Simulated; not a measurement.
Dy4+, configuration [Xe] 4f8.

Method: scalar-relativistic Kohn-Sham, SOGGA, spin-polarised, spherical densities, finite nucleus; open shells are filled with parallel spins first (spin-orbit coupling, left out, can overturn this in heavy ions); Fermi nuclear charge, rms radius 5.2218 fm; computed with a radial shooting solver on a logarithmic mesh with Libxc functionals.

Energy parts (hartree):
| part | energy |
|---|---|
| total | -12148.7125 |
| kinetic | 13104.3279 |
| electron-nucleus | -29613.3587 |
| Hartree | 4617.2147 |
| exchange-correlation | -256.8965 |

Orbitals (lengths in bohr, moments of r in powers of bohr; r(max) is where P^2 peaks):
| orbital | occ. | eigenvalue (hartree) | <r> | <r^4> | <1/r> | r(max) |
|---|---|---|---|---|---|---|
| 1s up | 1 | -1972.750 | 0.02113 | 9.927e-07 | 74.53 | 0.01338 |
| 1s down | 1 | -1972.750 | 0.02113 | 9.927e-07 | 74.53 | 0.01338 |
| 2s up | 1 | -330.1864 | 0.08981 | 0.0001561 | 17.32 | 0.07607 |
| 2s down | 1 | -330.1834 | 0.08981 | 0.0001561 | 17.32 | 0.07607 |
| 2p up | 3 | -293.2629 | 0.07947 | 0.0001176 | 16.09 | 0.06170 |
| 2p down | 3 | -293.2608 | 0.07947 | 0.0001176 | 16.09 | 0.06170 |
| 3s up | 1 | -75.12572 | 0.2347 | 0.005978 | 6.369 | 0.2156 |
| 3s down | 1 | -75.02674 | 0.2346 | 0.005958 | 6.375 | 0.2155 |
| 3p up | 3 | -63.78752 | 0.2336 | 0.006287 | 5.971 | 0.2118 |
| 3p down | 3 | -63.68901 | 0.2334 | 0.006262 | 5.977 | 0.2117 |
| 3d up | 5 | -49.17464 | 0.2123 | 0.004977 | 5.663 | 0.1730 |
| 3d down | 5 | -49.09884 | 0.2120 | 0.004947 | 5.669 | 0.1729 |
| 4s up | 1 | -16.53750 | 0.5288 | 0.1446 | 2.696 | 0.4937 |
| 4s down | 1 | -16.32617 | 0.5289 | 0.1448 | 2.694 | 0.4936 |
| 4p up | 3 | -12.79108 | 0.5596 | 0.1892 | 2.475 | 0.5154 |
| 4p down | 3 | -12.58268 | 0.5599 | 0.1900 | 2.473 | 0.5153 |
| 4d up | 5 | -7.68364 | 0.6045 | 0.2899 | 2.191 | 0.5331 |
| 4d down | 5 | -7.47909 | 0.6057 | 0.2940 | 2.186 | 0.5331 |
| 4f up | 7 | -2.09407 | 0.7545 | 1.188 | 1.687 | 0.5274 |
| 4f down | 1 | -1.90718 | 0.7759 | 1.418 | 1.659 | 0.5298 |
| 5s up | 1 | -3.53715 | 1.240 | 4.291 | 1.073 | 1.129 |
| 5s down | 1 | -3.43996 | 1.255 | 4.524 | 1.056 | 1.139 |
| 5p up | 3 | -2.57720 | 1.415 | 7.524 | 0.9256 | 1.265 |
| 5p down | 3 | -2.50528 | 1.437 | 8.018 | 0.9077 | 1.281 |

The highest occupied level is 4f down at -51.897 eV. Summed over all electrons, <r^2> = 31.10 bohr^2, which gives a Langevin (diamagnetic) susceptibility term of -24.6 x 10^-6 cm^3/mol.

Run on one thread of a shared host, so times are rough (Arm Neoverse N1): 0.33 s of CPU time, 0.33 s wall, 15 iterations on 2189 mesh points.
